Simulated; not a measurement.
`C=C(F)BS` and `C=C(F)S` differ in one atom or group.

PBE0-D4/def2-TZVP geometries, multiplicity 1. Each molecule was computed in one conformer, which needn't be the lowest.

```csv
property,`C=C(F)BS`
HOMO energy (ωB97M-V/def2-TZVPP) / eV,-9.89
HOMO–LUMO gap (PBE0/def2-TZVPP) / eV,5.84
"ideal-gas entropy at 298 K and 1 bar (rigid rotor, harmonic PBE0-D4/def2-TZVP) / J/(mol·K)",321
size of the dipole moment (PBE/def2-TZVPP) / D,1.63
size of the dipole moment (B3LYP/def2-TZVPP) / D,1.84
HOMO energy (PBE0/def2-TZVPP) / eV,-7.75
```

Task: Give the same properties after the change, and the shifts. (Best estimate.)

Result: the program gave:
| property | `C=C(F)S` | shift |
| --- | --- | --- |
| HOMO energy (ωB97M-V/def2-TZVPP) / eV | -9.00 | 0.89 |
| HOMO–LUMO gap (PBE0/def2-TZVPP) / eV | 6.81 | 0.97 |
| ideal-gas entropy at 298 K and 1 bar (rigid rotor, harmonic PBE0-D4/def2-TZVP) / J/(mol·K) | 293 | -28 |
| size of the dipole moment (PBE/def2-TZVPP) / D | 1.71 | 0.08 |
| size of the dipole moment (B3LYP/def2-TZVPP) / D | 1.84 | 0.00 |
| HOMO energy (PBE0/def2-TZVPP) / eV | -6.85 | 0.90 |

With PBE0 the HOMO rises by 0.90 eV and the LUMO rises by 1.86 eV, so the gap widens by about 0.96 eV. PBE moves the HOMO by 0.91 eV and ωB97M-V by 0.89 eV. The zero-point energy changes by -37.2 kJ/mol with -6 modes. Dipoles are sizes alone; their direction can turn.

B3LYP here is the variant with VWN-RPA as its local correlation; programs differ in this.

Positive LUMOs are unbound, so they and the gaps depend on the basis.

Wall times of runs on species here (7 to 9 atoms): PBE0-D4/def2-TZVPP single point (2 runs), 2.4 to 4.3 s each; B97M-V/def2-TZVPP single point (2 runs), 7 to 12 s each; wB97M-V/def2-TZVPP single point (2 runs), 7.5 to 17 s each; PBE0-D4/def2-TZVP relaxation (2 runs), 20 to 39 s each; PBE0-D4/def2-TZVP vibrational analysis (2 runs), 66 s to 2.9 min each. They ran on 2 threads of Arm Neoverse V1 or Arm Neoverse V2. The hosts were shared, and the program was a development build.
